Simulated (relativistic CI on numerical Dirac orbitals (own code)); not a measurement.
## Sensitivity of the levels of Og105+ to α and to the nuclear radius

Method of calculation: Dirac-Coulomb-Breit CI, orbitals from a KLI potential per configuration, derivatives by finite differences, unscaled Slater integrals, QED left out (own radial code, finite nucleus).

Configurations in the expansion (outside the closed core [Ne]): 3s2.3p, 3s2.3d, 3s.3p2, 3p3, 3s.3p.3d, 3p.3d2, 3s.3d2, 3p2.3d. Levels of other configurations are missing.

With x = (α/α₀)² − 1 an excitation energy changes as ω = ω₀ + qx; K = 2q/ω₀ is the relative enhancement. Terms are leading LS components, so labels can repeat. The field-shift factor is F = δν/δ⟨r²⟩ for the transition from the lowest level.

Lowest level 3s2.3p 2P°_1/2.

```csv
Level,ω₀ (cm⁻¹),q (cm⁻¹),F (GHz/fm²)
3s.3p2 4P_1/2,2783390,-2.071e+06,-495000
3s2.3p 2P°_3/2,33344125,6.547e+07,-198000
3s.3p2 4P_3/2,35599491,6.324e+07,-678000
3s.3p2 2D_5/2,35874017,6.317e+07,-685000
3s.3p2 2D_3/2,36109538,6.38e+07,-556000
3s.3p2 2P_1/2,36326663,6.318e+07,-686000
3s2.3d 2D_3/2,36905986,6.51e+07,-333000
3s.3p.3d 4F°_3/2,38655416,6.315e+07,-729000
3p3 2P°_3/2,38958260,6.193e+07,-1.01e+06
3s.3p.3d 2F°_5/2,38974568,6.342e+07,-684000
3s.3p.3d 4D°_1/2,39463646,6.367e+07,-684000
3s.3p.3d 2P°_3/2,39670628,6.312e+07,-800000
3p2.3d 2D_3/2,42041281,6.146e+07,-1.17e+06
3s2.3d 2D_5/2,42284470,7.186e+07,-194000
3s.3p.3d 4P°_5/2,44581465,6.953e+07,-680000
3s.3p.3d 2F°_7/2,44824532,6.955e+07,-681000
3s.3p.3d 2F°_5/2,44995755,6.965e+07,-682000
3s.3p.3d 2P°_3/2,45028599,6.965e+07,-685000
3p2.3d 2D_5/2,47913149,6.758e+07,-1.17e+06
3s.3p2 4P_5/2,69127095,1.289e+08,-879000
3s.3p2 2S_1/2,69694345,1.289e+08,-879000
3s.3p2 2P_3/2,69790436,1.288e+08,-879000
3p3 2D°_5/2,71989727,1.277e+08,-1.14e+06
```

At this charge energies of transitions that change n are usually good to better than 1 %, and those within a shell (Δn = 0) to a few per cent.

(1) Which transition from the lowest level has the largest |K|?

Results:

(1) 3s2.3p 2P°_3/2 at 33344125 cm⁻¹, K = 3.93.
